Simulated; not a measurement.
Results of a calculation; reference values are marked as such.
Coulomb parameter of the 5f shell of the fermium ion Fm3+ in the model configuration [Rn] 5f10 7s1, as a second difference U = [E(n + 1) + E(n - 1) - 2 E(n)] / (1)^2 with all orbitals relaxed. "Bare": the charge of the atom changes with n. "Screened": the 7s shell takes up the change at fixed total charge, which measures U(5f,5f) + U(7s,7s) - 2 U(5f,7s). Code: a radial shooting solver on a logarithmic mesh with Libxc functionals. Model: scalar-relativistic Kohn-Sham, PBEsol, spin-unpolarised, spherical densities, point nucleus.

| case | configuration | E - E(n) (eV) |
|---|---|---|
| start | [Rn] 5f10 7s1 | 0.000 |
| bare +1 | [Rn] 5f11 7s1 | -33.774 |
| bare -1 | [Rn] 5f9 7s1 | 50.321 |
| screened +1 | [Rn] 5f11 | -12.809 |
| screened -1 | [Rn] 5f9 7s2 | 17.749 |

U(bare) = 16.546 eV, U(screened by 7s) = 4.940 eV, against the Slater integral F0(5f,5f) = 24.045 eV with frozen orbitals.

Cost: 5 timed runs behind this took 0.26 to 0.27 s of wall time each (median 0.27 s), on one thread (processor not recorded).
